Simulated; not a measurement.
Species: the mendelevium ion Md3+. Configuration: [Rn] 5f12 (the NIST ground configuration). Calculated with a radial shooting solver on a logarithmic mesh with Libxc functionals: scalar-relativistic Kohn-Sham, r2SCAN, spin-polarised, spherical densities, finite nucleus; open shells are filled with parallel spins first (spin-orbit coupling, left out, can overturn this in heavy ions); meta-GGA in the generalised Kohn-Sham scheme; Fermi nuclear charge, rms radius 5.89 fm (estimated from 0.836 A^(1/3) + 0.57 fm).

Local quantities along the radius. ELF = 1/(1 + alpha^2) is the electron localisation function; alpha = (tau - tau_W)/tau_unif compares the Pauli kinetic energy density with that of the uniform gas (summed over spins). tau is taken from the large components.

```
   r/bohr * ELF (the largest magnitude, 1, reaches the edge; | marks zero)
0.0004967 |                                                      *
0.0006625 |                                                      *
0.0008907 |                                                      *
 0.001188 |                                                      *
 0.001597 |                                                      *
  0.00213 |                                                      *
 0.002864 |                                                      *
  0.00382 |                                                      *
 0.005136 |                                                     *
  0.00685 |                                                   *
 0.009136 |                                           *
  0.01228 |                          *
  0.01638 |                 *
  0.02203 |                         *
  0.02938 |                                     *
   0.0395 |                                       *
  0.05268 |                          *
  0.07083 |                   *
  0.09447 |                                  *
    0.126 |                                   *
   0.1694 |                 *
   0.2259 |                               *
   0.3038 |                                     *
   0.4051 |                 *
   0.5447 |                           *
   0.7265 |                                 *
   0.9768 |                        *
    1.303 |                           *
    1.738 |                           *
    2.336 |           *
    3.116 |*
    4.189 *
```

On this mesh the ELF has minima near r = 0.016, 0.071, 0.17, 0.47, 0.98 bohr, which separate the shells, and maxima near 0.034 (0.75), 0.11 (0.70), 0.26 (0.70), 0.63 (0.64), 1.5 (0.54).

Time and hardware: the calculation behind this took 0.31 s of wall time on one thread (processor not recorded).
